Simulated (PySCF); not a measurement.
# B(NHMe2)H3: computed shieldings and shifts

B(NHMe2)H3, C2H10BN, point group Cs.

Cartesian coordinates in Å; atom numbers follow the order of the lines, from 1:
```xyz
14

B     0.146    0.292   -1.477
N     0.163    0.305    0.154
C     0.957   -0.800    0.701
C    -1.193    0.339    0.713
H     0.628    1.181    0.398
H     1.972   -0.745    0.290
H     0.505   -1.745    0.374
H     0.989   -0.766    1.802
H    -1.173    0.386    1.813
H    -1.723    1.208    0.306
H    -1.722   -0.568    0.392
H     1.323    0.335   -1.820
H    -0.485    1.289   -1.809
H    -0.408   -0.756   -1.794
```

GIAO calculations in PySCF on the PBE0-D3(BJ)/def2-SVP structure: isolated species, non-relativistic, equivalent atoms averaged; basis pcSseg-1.

**Question.** Give the isotropic shieldings (ppm) with KT2, PBE0.

**Answer.** 
```csv
atoms,environment,KT2,PBE0
N2,"nitrogen bonded to 2 C, B, H",203.9,211.4
C3/C4,"carbon bonded to N, 3 H",137.2,139.6
B1,"boron bonded to N, 3 H",116.0,117.5
H5,"hydrogen on a nitrogen bonded to 2 C, B",28.52,28.84
H6/H7/H8/H9/H10/H11,hydrogen on a carbon bonded to N,28.74,28.87
H12/H13/H14,hydrogen on a boron bonded to N,28.99,29.21
HOMO–LUMO gap (eV),–,6.06,8.29
```

**Question.** And the chemical shifts, against references computed in the same way?

**Answer.** 
| atoms | nucleus, reference | KT2 | PBE0 |
| --- | --- | --- | --- |
| N2 | 15N, NH3 | 60.5 | 54.3 |
| C3/C4 | 13C, TMS | 46.0 | 44.8 |
| B1 | 11B, BF3·OEt2 | -16.1 | -16.7 |
| H5 | 1H, TMS | 2.66 | 2.42 |
| H6/H7/H8/H9/H10/H11 | 1H, TMS | 2.44 | 2.39 |
| H12/H13/H14 | 1H, TMS | 2.19 | 2.05 |

**Question.** Which part of the shielding of N2 depends on the functional?

**Answer.** Diamagnetic: KT2 319, PBE0 319 ppm; paramagnetic: KT2 -115, PBE0 -108 ppm. The diamagnetic part, set mainly by inner electrons, hardly moves; the paramagnetic part goes with low-lying magnetically allowed excitations and carries the spread.

**Question.** What couplings does B3LYP/pcJ-1 (spin–dipole term only in couplings to heteroatoms) give?

**Answer.** 1J(C3,H6) = 145.4, 1J(B1,H12) = 110.4, 1J(N2,H5) = -72.2, 1J(N2,C3) = -6.6, 1J(B1,N2) = -3.8, 2J(H6,H7) = -12.7, 2J(H12,H13) = -9.1, 2J(B1,H5) = -3.7, 2J(C3,H5) = -3.1, 3J(H5,H6) = 6.9, 3J(C3,H12) = 6.3, 3J(C3,H9) = 5.0, 3J(H5,H12) = 3.2, 3J(B1,H6) = 2.4 Hz (averaged over equivalent pairs; isotopes 13C, 1H, 11B, 15N).

Experimental scales use liquid or dissolved standards, which lie at an offset from isolated NH3 (liquid NH3: subtract about 20 ppm).

Wall time of the runs with 14 atoms in the input: PBE0/pcSseg-1 NMR shielding, 30 s; KT2/pcSseg-1 NMR shielding, 31 s; B3LYP/pcJ-1 indirect spin-spin coupling, 48 s. They ran on one thread of AMD EPYC. The times give a sense of scale, and aren't a controlled comparison. The hosts were shared, so the times are rough.
